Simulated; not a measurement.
Reaction (formal exchange of groups at the Al–O bond): `C[O][Al]([NH2])[SH]` + `NS` → `[NH2][Al]([SH])[SH]` + `CON`

Isolated molecules relaxed with PBE0-D4/def2-TZVP; ΔE leaves out vibrations. CCSD(T)/CBS adds triple-zeta CCSD(T) − MP2 to the extrapolated MP2 energy (def2 sets, frozen cores). This one scheme is used for every species. Functionals use def2-TZVPP. B3LYP here is the variant with VWN-RPA as its local correlation; programs differ in this. HSE06 is defined as in plane-wave codes. One conformer a species, not always the lowest.

Task: Is it downhill or uphill in electronic energy at CCSD(T)/CBS, and by how much? (Best estimate.)

Result: The calculation gave: Uphill: ΔE = +131.8 kJ/mol.

Task: What do these levels give: revPBE-D4, r2SCAN0-D4, BHLYP-D4, PBE-QIDH, revPBE, r2SCAN, B3LYP, HSE06, LC-ωPBE, HF/def2-TZVPP, MP2/def2-QZVPP, SCS-MP2/def2-QZVPP? (An estimate is asked.)

Result: Computed: revPBE-D4 115.0, r2SCAN0-D4 129.7, BHLYP-D4 137.5, PBE-QIDH 130.1, revPBE 113.8, r2SCAN 124.8, B3LYP 131.4, HSE06 121.5, LC-ωPBE 128.8, HF/def2-TZVPP 140.3, MP2/def2-QZVPP 139.4, SCS-MP2/def2-QZVPP 138.4 kJ/mol.

Largest T1 diagnostic among the species: 0.011.

At CCSD(T), def2-SVP lies −22.2 kJ/mol from the extrapolated value and def2-TZVPP −4.3 kJ/mol. Leaving LDA and LC-ωPBE aside and taking each functional with its dispersion term where it has one, the values spread over 22.5 kJ/mol, from revPBE-D4 to BHLYP-D4. LDA lies +6.5 kJ/mol from PBE without D4.

Wall-clock times of runs on species here (5 to 11 atoms): revPBE-D4/def2-TZVPP single point (4 runs), 0.55 to 2.8 s each; PBE0-D4/def2-TZVP vibrational analysis (4 runs), 9 s to 2.8 min each. They ran on 2 to 4 threads of AMD EPYC 7R13 or Arm Neoverse V1 (where recorded). Some hosts were shared, so the times are rough. The program was a development build.
